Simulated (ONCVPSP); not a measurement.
Building the ONCV potential for Fr (PBE, scalar-relativistic).

Input for ONCVPSP 4.0.1:

```
# ATOM AND REFERENCE CONFIGURATION
# atsym  z   nc   nv     iexc    psfile
  Fr 87.00   13    4        4      upf
#
#   n    l    f
    1    0    2.00
    2    0    2.00
    2    1    6.00
    3    0    2.00
    3    1    6.00
    3    2   10.00
    4    0    2.00
    4    1    6.00
    4    2   10.00
    4    3   14.00
    5    0    2.00
    5    1    6.00
    5    2   10.00
    6    0    2.00
    6    1    6.00
    7    0    0.75
    7    1    0.25
#
# PSEUDOPOTENTIAL AND OPTIMIZATION
# lmax
    2
#
#   l,   rc,      ep,       ncon, nbas, qcut
    0    2.65    0.00    4    8    4.50
    1    4.00    0.00    4    7    2.70
    2    3.90    0.05    4    9    2.80
#
# LOCAL POTENTIAL
# lloc, lpopt,  rc(5),   dvloc0
    4    5    1.65    0.00
#
# VANDERBILT-KLEINMAN-BYLANDER PROJECTORs
# l, nproj, debl
    0    2    1.40
    1    2    2.80
    2    3    3.50
#
# MODEL CORE CHARGE
# icmod, fcfact, rcfact
    3    2.75    1.35
#
# LOG DERIVATIVE ANALYSIS
# epsh1, epsh2, depsh
   -3.00    5.00    0.02
#
# OUTPUT GRID
# rlmax, drl
    6.00    0.01
#
# TEST CONFIGURATIONS
# ncnf
    4
# nvcnf
#   n    l    f
    4
    6    0    2.00
    6    1    6.00
    7    0    1.00
    7    1    0.00
#
    4
    6    0    2.00
    6    1    6.00
    7    0    0.00
    7    1    0.00
#
    4
    6    0    2.00
    6    1    6.00
    7    0    0.50
    7    1    0.00
#
    4
    6    0    1.00
    6    1    6.00
    7    0    1.00
    7    1    0.00
#
```

Command:

```bash
oncvpsp.x < Fr.dat > Fr.out
```

Resulting log (shortened: citation, most of the input echo, consistency checks and plot data are left out):

```
ONCVPSP  (Optimized Norm-Conservinng Vanderbilt PSeudopotential)
scalar-relativistic version 4.0.1

#   n    l    f        energy (Ha)
    1    0    2.00    -3.7271430E+03
    2    0    2.00    -6.8183682E+02
    2    1    6.00    -5.7607550E+02
    3    0    2.00    -1.6819952E+02
    3    1    6.00    -1.3840730E+02
    3    2   10.00    -1.1040008E+02
    4    0    2.00    -4.0705913E+01
    4    1    6.00    -3.0959552E+01
    4    2   10.00    -2.0423832E+01
    4    3   14.00    -8.9875589E+00
    5    0    2.00    -8.1648257E+00
    5    1    6.00    -5.2894902E+00
    5    2   10.00    -2.1318141E+00
    6    0    2.00    -1.0600487E+00
    6    1    6.00    -4.6254644E-01
    7    0    0.75    -8.7549975E-02
    7    1    0.25    -2.9310104E-02

Reference configufation results
  iterations    25
  all-electron total energy (Ha)   -2.42585852D+04

Begin loop to  construct optimized pseudo wave functions
and semi-local pseudopoentials for all angular momenta

Calculating optimized projector #   1

 for l=   0

    Fraction of norm inside rc  0.927252
    Optimizing pswf for qcut=   4.50 a_B^-1,  ecut=  10.11 Ha
    Residual kinetic energy error=  4.01D-06 Ha

    Energy error per electron        Cutoff
         Ha          eV             Ha
         0.01000     0.27211        5.09
         0.00100     0.02721        6.95
         0.00010     0.00272        8.43
         0.00001     0.00027        9.62

Calculating optimized projector #   2

 for l=   0

    Fraction of norm inside rc  0.043974
    Optimizing pswf for qcut=   4.50 a_B^-1,  ecut=  10.11 Ha
    Residual kinetic energy error=  2.31D-06 Ha

    Energy error per electron        Cutoff
         Ha          eV             Ha
         0.01000     0.27211        2.63
         0.00100     0.02721        6.08
         0.00010     0.00272        7.90
         0.00001     0.00027        9.23

Calculating optimized projector #   1

 for l=   1

    Fraction of norm inside rc  0.967793
    Optimizing pswf for qcut=   2.70 a_B^-1,  ecut=   3.65 Ha
    Residual kinetic energy error=  7.75D-05 Ha

    Energy error per electron        Cutoff
         Ha          eV             Ha
         0.01000     0.27211        2.19
         0.00100     0.02721        2.92
         0.00010     0.00272        4.03
         0.00001     0.00027        8.13

Calculating optimized projector #   2

 for l=   1

    Fraction of norm inside rc  0.037388
    Optimizing pswf for qcut=   2.70 a_B^-1,  ecut=   3.65 Ha
    Residual kinetic energy error=  7.04D-06 Ha

    Energy error per electron        Cutoff
         Ha          eV             Ha
         0.01000     0.27211        1.18
         0.00100     0.02721        2.15
         0.00010     0.00272        2.90
         0.00001     0.00027        3.80

WARNING wellstate: moderately localized bound state found for n= 6 l=  2
WARNING scattering state with energy  0.05000000
WARNING will be used for the first projector

   Wellstate for l =  2  n =  7
     eigenvalue =   0.0500
     asymptotic potential =   0.5500
     half-point radius = 26.0441

   Wellstate for l =  2  n = 11
     eigenvalue =   3.5500
     asymptotic potential =   4.0500
     half-point radius =  6.7769

   Wellstate for l =  2  n = 13
     eigenvalue =   7.0500
     asymptotic potential =   7.5500
     half-point radius =  6.2365

Calculating optimized projector #   1

 for l=   2

    Fraction of norm inside rc  0.167718
    Optimizing pswf for qcut=   2.80 a_B^-1,  ecut=   3.91 Ha
    Residual kinetic energy error=  5.53D-06 Ha

    Energy error per electron        Cutoff
         Ha          eV             Ha
         0.01000     0.27211        1.32
         0.00100     0.02721        2.24
         0.00010     0.00272        3.08
         0.00001     0.00027        3.98

Calculating optimized projector #   2

 for l=   2

    Fraction of norm inside rc  0.182019
    Optimizing pswf for qcut=   2.80 a_B^-1,  ecut=   3.91 Ha
    Residual kinetic energy error=  9.78D-02 Ha

    Energy error per electron        Cutoff
         Ha          eV             Ha
         0.01000     0.27211       17.67
         0.00100     0.02721       26.22
         0.00010     0.00272       34.67
         0.00001     0.00027       52.79

Calculating optimized projector #   3

 for l=   2

    Fraction of norm inside rc  0.153443
    Optimizing pswf for qcut=   2.80 a_B^-1,  ecut=   3.91 Ha
    Residual kinetic energy error=  1.36D+00 Ha

    Energy error per electron        Cutoff
         Ha          eV             Ha
         0.01000     0.27211       17.87
         0.00100     0.02721       31.54
         0.00010     0.00272       39.83
         0.00001     0.00027       63.44

Construct Vanderbilt / Kleinmman-Bylander projectors

B matrix Hermiticity error, ll=   0
   1   2    5.4274E-05

  Orthonormal projector coefficients  6.7840E+00  7.8423E-01

B matrix Hermiticity error, ll=   1
   1   2    1.0505E-05

  Orthonormal projector coefficients  4.2733E+00  4.5179E-01

B matrix Hermiticity error, ll=   2
   1   2   -5.4255E-05
   1   3   -9.9013E-05
   2   3   -1.1634E-04

  Orthonormal projector coefficients  6.1323E+00  3.4872E+00  1.7666E-01

Model core correction analysis
  based on d2Exc/dn_idn_j

d2excae - all-electron derivatives

   -2.252651D-02   -1.742134D-02   -1.363848D-03   -5.466499D-04
   -1.742121D-02   -1.960757D-02   -3.686698D-03   -7.339351D-04
   -1.363035D-03   -3.683227D-03   -2.818507D-02   -2.080289D-02
   -5.464880D-04   -7.298916D-04   -2.075414D-02   -3.428058D-02

d2excps - pseudofunction derivatives with no core correction

   -3.402700D-02   -2.255425D-02   -2.185029D-03   -7.872334D-04
   -2.255586D-02   -2.122525D-02   -4.130510D-03   -8.212006D-04
   -2.184501D-03   -4.127062D-03   -2.822120D-02   -2.081813D-02
   -7.871649D-04   -8.171627D-04   -2.076937D-02   -3.428519D-02

rms 2nd derivative error    3.441161E-03

rmatch, rhocmatch    1.5369    1.6907

Teter function model core charge with specified parameters

d2excps - pseudofunction derivatives with core correction

   -2.463431D-02   -1.817730D-02   -1.589851D-03   -5.908163D-04
   -1.817740D-02   -1.900087D-02   -3.867193D-03   -7.219972D-04
   -1.589078D-03   -3.863719D-03   -2.816434D-02   -2.080412D-02
   -5.906639D-04   -7.179528D-04   -2.075537D-02   -3.427967D-02

rms 2nd derivative error    6.187764E-04

Pseudoatom total energy  -19.546421

Diagnostic tests using Vanderbilt-Kleinman-Bylander pseudopotentials
  1 or more projectors used as specified by nproj input data

   l    rcore       rmatch      e in        delta e   norm test  slope test

   0   2.6646901   2.7455958  -1.0600487  -0.0000003   1.0000774   1.0000751
   0   2.6646901   2.7455958  -0.0875500   0.0000007   1.0000181   1.0000132

   1   4.0022977   4.1238161  -0.4625464   0.0000000   1.0000532   1.0000517
   1   4.0022977   4.1238161  -0.0293101   0.0000001   1.0000070   1.0000059

   2   3.9076663   4.0263115   0.0500000   0.0000001   0.9999814   0.9999814
run_diag: lschvkbbe ERROR   2   5   2  60  3.55000001E+00  3.58585815E+00
   2   3.9076663   4.0263115   3.5500000   0.0358581   1.1603461   1.0469346
run_diag: lschvkbbe ERROR   3   6   2  60  7.05000001E+00  7.16057201E+00
   2   3.9076663   4.0263115   7.0500000   0.1105720   1.8821078   1.2775268

 Testing for bound ghosts
   n   l    E NL Schr. Eq   E Basis Diag.   E Cutoff

   1   0       -1.060049       -1.060048     37.21
       0                       -0.402544     37.21  WARNING - GHOST(-)
   2   0       -0.087549       -0.057912     37.21

   2   1       -0.462546       -0.462541     14.04
   3   1       -0.029310       -0.014865     14.04

   3   2       -0.015392       -0.007459     36.29

 Testing for highly-localized positive-energy ghosts
       l    <radius>/rc     E Basis Diag.   E Cutoff

       1        0.803329        1.875197     14.04  WARNING - GHOST(+)

       2        0.486216        3.702640     36.29  WARNING - GHOST(+)

       2        0.702601        7.373946     36.29  WARNING - GHOST(+)

Test configuration 0

   n   l     f        eae           eps        diff
   1   0  2.0000-3727.14301218
   2   0  2.0000 -681.83681878
   2   1  6.0000 -576.07549933
   3   0  2.0000 -168.19952262
   3   1  6.0000 -138.40729998
   3   2 10.0000 -110.40008459
   4   0  2.0000  -40.70591261
   4   1  6.0000  -30.95955235
   4   2 10.0000  -20.42383153
   4   3 14.0000   -8.98755889
   5   0  2.0000   -8.16482575
   5   1  6.0000   -5.28949023
   5   2 10.0000   -2.13181412
   6   0  2.0000   -1.06004869   -1.06004899   -3.03D-07
   6   1  6.0000   -0.46254644   -0.46254640    3.91D-08
   7   0  0.7500   -0.08754998   -0.08754929    6.88D-07
   7   1  0.2500   -0.02931010   -0.02931000    1.03D-07

    Total energies and differences
      AE_ref= -2.42585852D+04  AE_tst= -2.42585852D+04  dif=  0.00D+00
      PS_ref= -1.95464213D+01  PS_tst= -1.95464213D+01  dif=  2.13D-14
      PSP excitation error= -2.13D-14

Test configuration 1

   n   l     f        eae           eps        diff
   1   0  2.0000-3727.12866020
   2   0  2.0000 -681.82246251
   2   1  6.0000 -576.06114820
   3   0  2.0000 -168.18515106
   3   1  6.0000 -138.39292918
   3   2 10.0000 -110.38571366
   4   0  2.0000  -40.69153879
   4   1  6.0000  -30.94518012
   4   2 10.0000  -20.40946043
   4   3 14.0000   -8.97318746
   5   0  2.0000   -8.15046751
   5   1  6.0000   -5.27514736
   5   2 10.0000   -2.11750101
   6   0  2.0000   -1.04572810   -1.04574059   -1.25D-05
   6   1  6.0000   -0.44863360   -0.44866654   -3.29D-05
   7   0  1.0000   -0.07972738   -0.07972056    6.82D-06

    Total energies and differences
      AE_ref= -2.42585852D+04  AE_tst= -2.42585996D+04  dif= -1.44D-02
      PS_ref= -1.95464213D+01  PS_tst= -1.95608534D+01  dif= -1.44D-02
      PSP excitation error= -2.69D-06

Test configuration 2

   n   l     f        eae           eps        diff
   1   0  2.0000-3727.32409134
   2   0  2.0000 -682.01783622
   2   1  6.0000 -576.25650501
   3   0  2.0000 -168.38054762
   3   1  6.0000 -138.58832229
   3   2 10.0000 -110.58110836
   4   0  2.0000  -40.88690573
   4   1  6.0000  -31.14053488
   4   2 10.0000  -20.60480503
   4   3 14.0000   -9.16852902
   5   0  2.0000   -8.34564629
   5   1  6.0000   -5.47022407
   5   2 10.0000   -2.31235274
   6   0  2.0000   -1.23991364   -1.23998256   -6.89D-05
   6   1  6.0000   -0.63997185   -0.63992483    4.70D-05

    Total energies and differences
      AE_ref= -2.42585852D+04  AE_tst= -2.42584513D+04  dif=  1.34D-01
      PS_ref= -1.95464213D+01  PS_tst= -1.94125378D+01  dif=  1.34D-01
      PSP excitation error= -2.90D-05

Test configuration 3

   n   l     f        eae           eps        diff
   1   0  2.0000-3727.22023978
   2   0  2.0000 -681.91402233
   2   1  6.0000 -576.15270152
   3   0  2.0000 -168.27672063
   3   1  6.0000 -138.48449747
   3   2 10.0000 -110.47728251
   4   0  2.0000  -40.78309841
   4   1  6.0000  -31.03673531
   4   2 10.0000  -20.50101194
   4   3 14.0000   -9.06473795
   5   0  2.0000   -8.24195977
   5   1  6.0000   -5.36660207
   5   2 10.0000   -2.20887286
   6   0  2.0000   -1.13689705   -1.13692170   -2.46D-05
   6   1  6.0000   -0.53878084   -0.53877648    4.36D-06
   7   0  0.5000   -0.14720391   -0.14721360   -9.69D-06

    Total energies and differences
      AE_ref= -2.42585852D+04  AE_tst= -2.42585432D+04  dif=  4.19D-02
      PS_ref= -1.95464213D+01  PS_tst= -1.95044849D+01  dif=  4.19D-02
      PSP excitation error= -6.52D-06

Test configuration 4

   n   l     f        eae           eps        diff
   1   0  2.0000-3727.55552944
   2   0  2.0000 -682.24652312
   2   1  6.0000 -576.48512674
   3   0  2.0000 -168.60891491
   3   1  6.0000 -138.81665944
   3   2 10.0000 -110.80939628
   4   0  2.0000  -41.11451776
   4   1  6.0000  -31.36793746
   4   2 10.0000  -20.83198665
   4   3 14.0000   -9.39558930
   5   0  2.0000   -8.56912105
   5   1  6.0000   -5.69197585
   5   2 10.0000   -2.52765260
   6   0  1.0000   -1.41137547   -1.41531407   -3.94D-03
   6   1  6.0000   -0.78066971   -0.78248818   -1.82D-03
   7   0  1.0000   -0.27794790   -0.27803928   -9.14D-05

    Total energies and differences
      AE_ref= -2.42585852D+04  AE_tst= -2.42573756D+04  dif=  1.21D+00
      PS_ref= -1.95464213D+01  PS_tst= -1.83344780D+01  dif=  1.21D+00
      PSP excitation error= -2.33D-03
```

Note: ghosts flagged at negative energy: s at -11.0 eV; GHOST(+) flagged for p at 51.0 eV, d at 100.8 eV, d at 200.7 eV. A true bound ghost makes a file unfit for plane-wave use.

The run took about 7.8 s on one core of a shared server CPU.
